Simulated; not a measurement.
The same redistribution along the group Mg, Zn, Cd.

Program: an electronic-structure code. Geometries: PBE0-D4/def2-TZVP. ΔE: electronic, gas phase. CCSD(T)/CBS is the MP2 limit (def2-TZVPP, def2-QZVPP) plus CCSD(T) − MP2 in def2-TZVPP, frozen cores. Functionals use def2-TZVPP. B3LYP here is the variant with VWN-RPA as its local correlation; programs differ in this. def2 core potentials past Kr. For Cd, Mg, Sn outer-core shells are correlated without core-valence functions, which leaves a few kJ/mol of doubt a bond. Scalar relativity is left out up to krypton. One conformer a species, not always the lowest.

| reaction | B3LYP-D4 (eV) | CCSD/CBS(def2) (eV) | r2SCAN-D4 (eV) | HF/CBS(def2) (eV) | CCSD(T)/CBS(def2) (eV) |
| --- | --- | --- | --- | --- | --- |
| `C[O][Mg][Cl]` + `[SH][Sn]([Cl])([Cl])[Cl]` → `[Cl][Mg][Cl]` + `C[O][Sn]([SH])([Cl])[Cl]` | -0.20 | -0.22 | -0.25 | -0.22 | -0.24 |
| `C[O][Zn][Cl]` + `[SH][Sn]([Cl])([Cl])[Cl]` → `[Cl][Zn][Cl]` + `C[O][Sn]([SH])([Cl])[Cl]` | -0.42 | -0.52 | -0.44 | -0.55 | -0.51 |
| `C[O][Cd][Cl]` + `[SH][Sn]([Cl])([Cl])[Cl]` → `[Cl][Cd][Cl]` + `C[O][Sn]([SH])([Cl])[Cl]` | -0.62 | -0.74 | -0.63 | -0.82 | -0.72 |

Largest T1 diagnostic: 0.016, for `C[O][Cd][Cl]`.

Wall times of runs on species here: PBE0-D4/def2-TZVP vibrational analysis (7 runs), 5.5 s to 2.1 min each. They ran on 2 to 4 threads of various AMD EPYC, Arm Neoverse and Intel Xeon processors (where recorded). Some shared hosts; development build.
